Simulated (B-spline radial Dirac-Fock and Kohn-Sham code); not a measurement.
## Ionisation of each subshell: Bk⁵¹⁺

System: berkelium as Bk⁵¹⁺, configuration 1s2 2s2 2p6 3s2 3p6 3d10 4s2 4p6 4d10; nuclear rms radius 5.8153 fm (A = 247).

Input of the calculation (task.json; shells as n, l, electrons):

```json
{"items": [{
  "Z": 97,
  "q": 51,
  "cfg": [[1, 0, 2], [2, 0, 2], [2, 1, 6], [3, 0, 2], [3, 1, 6], [3, 2, 10], [4, 0, 2], [4, 1, 6], [4, 2, 10]],
  "A": 247,
  "rrms": 5.8153,
  "do": ["binding"]
}]}
```

Run with: `python xray_run.py task.json out`

Level of theory: Dirac-Fock ΔSCF + Breit + QED; a B-spline atomic structure program. Correlation and solid-state effects are left out. Energies are counted from the vacuum level.

All terms are in eV, carry their sign (relaxation lowers the binding energy) and add up to the binding energy; ⟨r⟩ is the mean radius of the orbital in the initial state.

```
subshell  −ε (Koopmans)  relaxation    Gaunt  retardation  self-energy  vacuum polarisation  binding energy  ⟨r⟩ (bohr)
      1s       135067.9      -77.37  -642.40        62.69      -424.98               115.04        134100.9       0.013
      2s        27979.7      -33.91   -82.32         6.72       -72.16                19.01         27817.1       0.052
   2p1/2        27090.5      -40.02  -136.93        12.68        -8.36                 2.73         26920.6       0.042
   2p3/2        22090.0      -32.99   -85.11        20.77        -6.76                -0.53         21985.3       0.053
      3s         9098.5      -10.49   -17.91         1.54       -17.27                 4.57          9059.0       0.135
   3p1/2         8698.2      -11.79   -28.82         2.18        -2.49                 0.73          8658.1       0.126
   3p3/2         7498.0       -9.40   -17.83         4.47        -1.92                -0.16          7473.2       0.145
   3d3/2         6884.7      -12.01   -12.92         1.20         0.99                -0.19          6861.8       0.125
   3d5/2         6650.4      -11.14    -9.34         1.33         0.41                -0.17          6631.4       0.130
      4s         4008.6       -1.89    -5.65         0.58        -5.41                 1.44          3997.7       0.277
   4p1/2         3824.2       -2.06    -8.81         0.74        -0.76                 0.24          3813.5       0.273
   4p3/2         3445.4       -1.60    -5.38         1.47        -0.61                -0.05          3439.3       0.302
   4d3/2         3157.9       -1.85    -3.78         0.46         0.28                -0.06          3152.9       0.290
   4d5/2         3084.5       -1.66    -2.70         0.51         0.11                -0.05          3080.7       0.298
```

For the deepest level, K (1s), the Breit terms make up -0.432 % of the binding energy, QED -0.231 % and orbital relaxation -0.058 %.

Spin-orbit splittings: 2p 4935.3 eV, 3p 1184.9 eV, 3d 230.4 eV, 4p 374.3 eV, 4d 72.22 eV.

Going to the tabulated ground configuration of the next ion removes an electron from N5 (4d5/2), computed at 3080.7 eV. NIST lists 3080 ± 4 eV as the ionisation energy of this species (theoretical), -0.72 eV from the computed value, within the stated uncertainty.
